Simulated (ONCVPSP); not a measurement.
## Which change was made? (Th, ONCV)

```
Element                 : Th (Z = 90)
Generator               : ONCVPSP 4.0.1
Type                    : optimised norm-conserving Vanderbilt (ONCV)
Functional              : LDA (Perdew-Wang 92)
Relativity              : scalar-relativistic
Frozen core             : [Xe] 4f14 5d10
Valence charge          : 12
Reference configuration : 6s2 6p6 6d2 7s2
Partial waves           : 6s+7s: rc 2.60 bohr, ncon 4, nbas 8, qcut 4.2 1/bohr, 3 projectors, debl 1.3 Ha; 6p: rc 2.05 bohr, ncon 4, nbas 7, qcut 4.5 1/bohr, 2 projectors, debl 3.7 Ha; 6d: rc 4.00 bohr, ncon 5, nbas 10, qcut 4 1/bohr, 1 projector; f scattering state at 0.14 Ha: rc 4.25 bohr, ncon 3, nbas 7, qcut 3 1/bohr, 2 projectors, debl 2.5 Ha
Local potential         : polynomial inside 1.85 bohr (lpopt 5, dvloc0 4 Ha)
Core correction         : Teter function, fcfact 5, rcfact 1.45
```

In the f channel the program set the typed energies aside and used -0.147, 2.353 Ha.

Cutoffs, loose and tight: the cutoffs (Ha) at which the residual kinetic energy of the hardest occupied pseudo-wave falls to 1 and 0.1 mHa per electron. They do not see the model core or the augmentation charge, which bear on the density cutoff. Test errors are all-electron minus pseudo excitation energies from the reference, over the configurations 6s2 6p6 6d2 7s1; 6s2 6p6 6d2 7s0; 6s2 6p6 6d1 7s0; 6s2 6p6 6d1 7s2 7p1; variants that change the core or the reference have their own tests.

The base gives: outcome: generated, projector energies reset by the program; cutoff, loose: 14 Ha; cutoff, tight: 32 Ha; bound ghosts: none; GHOST(+) flags above zero: s; largest test error (meV): -18.

Task: After one change the result is: outcome: generated, projector energies reset by the program; cutoff, loose: 14 Ha; cutoff, tight: 32 Ha; bound ghosts: none; GHOST(+) flags above zero: s; largest test error (meV): +884. Which change was it?
A. reference 6s2 6p6 6d2 7s1 7p1; wave 6p: rc 2.05 bohr, ncon 4, nbas 7, qcut 4.5 1/bohr, 2 projectors, debl 3.7 Ha becomes 6p+7p: rc 2.05 bohr, ncon 4, nbas 7, qcut 4.5 1/bohr, 2 projectors
B. core correction none
C. p: qcut 4.9

Result: A. The others give: p: qcut 4.9 → outcome: generated, projector energies reset by the program; cutoff, loose: 11 Ha; cutoff, tight: 29 Ha; bound ghosts: none; GHOST(+) flags above zero: s; largest test error (meV): -19 | core correction none → outcome: generated, projector energies reset by the program; cutoff, loose: 14 Ha; cutoff, tight: 32 Ha; bound ghosts: none; GHOST(+) flags above zero: s; largest test error (meV): -12.

Time and hardware: 4 timed runs behind this needed 4.8 to 5.3 s of wall time each, on one thread (processor not recorded).
